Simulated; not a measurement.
Species: Md68+. Configuration: [Ar] 3d10 4s2 4p3 (the NIST ground configuration). Calculated with a radial shooting solver on a logarithmic mesh with Libxc functionals: scalar-relativistic Kohn-Sham, r2SCAN, spin-polarised, spherical densities, finite nucleus; open shells are filled with parallel spins first (spin-orbit coupling, left out, can overturn this in heavy ions); meta-GGA in the generalised Kohn-Sham scheme; Fermi nuclear charge, rms radius 5.89 fm (estimated from 0.836 A^(1/3) + 0.57 fm).

Normalised radial functions P(r) = r R(r), r in bohr:

```
   r/bohr * 3d down (the largest magnitude, 3, reaches the edge; | marks zero)
0.0007065 *
 0.001005 *
  0.00144 *
 0.002048 *
 0.002911 *
  0.00414 *
 0.005886 *
 0.008437 |*
    0.012 | *
  0.01706 |   *
  0.02426 |        *
  0.03449 |                 *
  0.04904 |                               *
  0.07029 |                                              *
  0.09995 |                                                      *
   0.1421 |                                             *
   0.2021 |                       *
   0.2873 |      *
   0.4118 |*
   0.5856 *
   0.8327 *
```

3d down: eigenvalue -8906.6 eV, 0 radial nodes, <r> = 0.120 bohr, 90 % of the charge inside 0.184 bohr.

Time and hardware: the run behind this took 0.2 s (wall time) on one thread (processor not recorded).
